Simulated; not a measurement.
H2BO2, SMILES `O[B-]O` (charge -1, multiplicity 3).

Z-matrix (Å, degrees):
```
B
O 1 1.3473
H 2 0.9832 1 116.86
O 1 1.3584 2 124.71 3 179.95
H 4 0.9706 1 113.20 2 -0.03
```
Charge -1, spin multiplicity 3.

Give the CASSCF energy and the corrected energy for the program with frozen-core SC-NEVPT2@CASSCF(2e,2o)/aug-cc-pVTZ // B3LYP-D3(BJ)/def2-TZVPD.


```yaml
CASSCF energy: -175.6655 Ha
corrected_energy: -176.2371 Ha
```
